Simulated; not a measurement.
Program: an electronic-structure code. Geometries: PBE0-D4/def2-TZVP. ΔE: electronic, gas phase. CCSD(T)/CBS is the MP2 limit (def2-TZVPP, def2-QZVPP) plus CCSD(T) − MP2 in def2-TZVPP, frozen cores. DFT in def2-TZVPP. B3LYP here is the variant with VWN-RPA as its local correlation; programs differ in this. def2 core potentials past Kr. For In outer-core shells are correlated without core-valence functions, which leaves a few kJ/mol of doubt a bond. Each species was taken in one conformer, which may not be the lowest.

`B[C@@H]1C[Si@@H]1F` + `[OH][In]([OH])[Cl]` → `B[C@H]1C[Si@H]1Cl` + `[OH][In]([OH])[F]`  (redistribution)

```json
{"level": "PBE-D4", "ΔE (kcal/mol)": "19.5", "difference from CCSD(T)/CBS": "-2.8"}
{"level": "r2SCAN-D4", "ΔE (kcal/mol)": "22.0", "difference from CCSD(T)/CBS": "-0.3"}
{"level": "PBE0-D4", "ΔE (kcal/mol)": "21.6", "difference from CCSD(T)/CBS": "-0.7"}
{"level": "ωB97X-V", "ΔE (kcal/mol)": "22.1", "difference from CCSD(T)/CBS": "-0.2"}
{"level": "ωB97M-V", "ΔE (kcal/mol)": "22.5", "difference from CCSD(T)/CBS": "0.2"}
{"level": "PBE", "ΔE (kcal/mol)": "20.0", "difference from CCSD(T)/CBS": "-2.3"}
{"level": "r2SCAN", "ΔE (kcal/mol)": "22.2", "difference from CCSD(T)/CBS": "-0.1"}
{"level": "PBE0", "ΔE (kcal/mol)": "22.1", "difference from CCSD(T)/CBS": "-0.2"}
{"level": "B3LYP", "ΔE (kcal/mol)": "23.1", "difference from CCSD(T)/CBS": "0.8"}
{"level": "MP2/def2-TZVPP", "ΔE (kcal/mol)": "22.3", "difference from CCSD(T)/CBS": "0.0"}
{"level": "CCSD/def2-TZVPP", "ΔE (kcal/mol)": "23.8", "difference from CCSD(T)/CBS": "1.5"}
{"level": "CCSD(T)/def2-TZVPP", "ΔE (kcal/mol)": "22.9", "difference from CCSD(T)/CBS": "0.6"}
{"level": "HF/def2-QZVPP", "ΔE (kcal/mol)": "27.6", "difference from CCSD(T)/CBS": "5.3"}
{"level": "SCS-MP2/def2-QZVPP", "ΔE (kcal/mol)": "22.4", "difference from CCSD(T)/CBS": "0.1"}
{"level": "HF/CBS(def2)", "ΔE (kcal/mol)": "27.6", "difference from CCSD(T)/CBS": "5.3"}
{"level": "MP2/CBS(def2)", "ΔE (kcal/mol)": "21.7", "difference from CCSD(T)/CBS": "-0.6"}
{"level": "CCSD(T)/CBS", "ΔE (kcal/mol)": "22.3", "difference from CCSD(T)/CBS": "0"}
```

Largest T1 diagnostic among the species: 0.017.

The D4 term adds −0.9 kcal/mol with B3LYP and −0.5 kcal/mol with PBE0; it sums over pairs of atoms, weighted by their polarisabilities, and B3LYP, whose exchange is more repulsive, gets the larger term. From PBE to PBE0 (25 % exact exchange), in def2-TZVPP and without D4, ΔE moves by +2.0 kcal/mol. In def2-TZVPP, CCSD(T) changes the Hartree–Fock value by −4.8 kcal/mol (the triples alone add −1.0 kcal/mol) and MP2 changes it by −5.4 kcal/mol.

CCSD(T)/CBS has its own doubt, a few kJ/mol and more with outer-core shells, so smaller differences from it don't rank the levels.

Wall times of runs on species here (6 to 11 atoms): PBE-D4/def2-TZVPP single point (4 runs), 1.8 to 4.2 s each on 2 to 4 threads; B97M-V/def2-TZVPP single point (2 runs), 3.8 to 5.5 s each on 2 to 4 threads; wB97X-V/def2-TZVPP single point (4 runs), 5.5 to 11 s each on 2 to 4 threads; CCSD(T)/def2-QZVPP single point, 20 s on one NVIDIA H100 GPU, with 2 threads; PBE0-D4/def2-TZVP relaxation (4 runs), 18 to 58 s each on 2 to 4 threads; CCSD(T)/def2-TZVPP single point (4 runs), 5.5 s to 3.3 min each on 2 to 4 threads, plus one NVIDIA H100 GPU for one of the runs. They ran on various AMD EPYC and Arm Neoverse processors (where recorded). Some hosts and some GPUs were shared, so the times are rough. The program was a development build.
